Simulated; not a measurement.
Values are calculated unless marked as measured or tabulated.
All-electron atom: the seaborgium ion Sg+ in [Rn] 5f14 6d0.5 7s2 7p2.5 (fractional occupations, a model configuration).

Level of theory: scalar-relativistic Kohn-Sham, PBEsol, spin-unpolarised, spherical densities, point nucleus (a radial shooting solver on a logarithmic mesh with Libxc functionals).

Energy parts (eV):
| part | energy |
|---|---|
| total | -1102717.53 |
| kinetic | 1411960.94 |
| electron-nucleus | -2895684.02 |
| Hartree | 397481.22 |
| exchange-correlation | -16475.68 |

Orbitals (lengths in bohr, moments of r in powers of bohr):
| orbital | occ. | eigenvalue (eV) | <r^4> |
|---|---|---|---|
| 1s | 2 | -166501.2 | 8.665e-08 |
| 2s | 2 | -33020.37 | 0.00001097 |
| 2p | 6 | -25613.53 | 0.00001217 |
| 3s | 2 | -8714.833 | 0.0003884 |
| 3p | 6 | -6724.425 | 0.0005384 |
| 3d | 10 | -5397.168 | 0.0004273 |
| 4s | 2 | -2417.427 | 0.007371 |
| 4p | 6 | -1773.120 | 0.01140 |
| 4d | 10 | -1267.450 | 0.01389 |
| 4f | 14 | -776.2967 | 0.01324 |
| 5s | 2 | -600.7817 | 0.1126 |
| 5p | 6 | -390.4202 | 0.2008 |
| 5d | 10 | -211.7663 | 0.3663 |
| 6s | 2 | -109.9648 | 2.326 |
| 6p | 6 | -58.1607 | 5.995 |
| 5f | 14 | -48.2830 | 1.369 |
| 7s | 2 | -18.8534 | 81.17 |
| 6d | 0.5 | -18.3160 | 31.92 |
| 7p | 2.5 | -9.6980 | 282.6 |

The highest occupied level is 7p at -9.698 eV. Summed over all electrons, <r^2> = 89.63 bohr^2, which gives a Langevin (diamagnetic) susceptibility term of -71 x 10^-6 cm^3/mol.

Time and hardware: the calculation behind this needed 0.18 s (wall time) on one thread (processor not recorded).
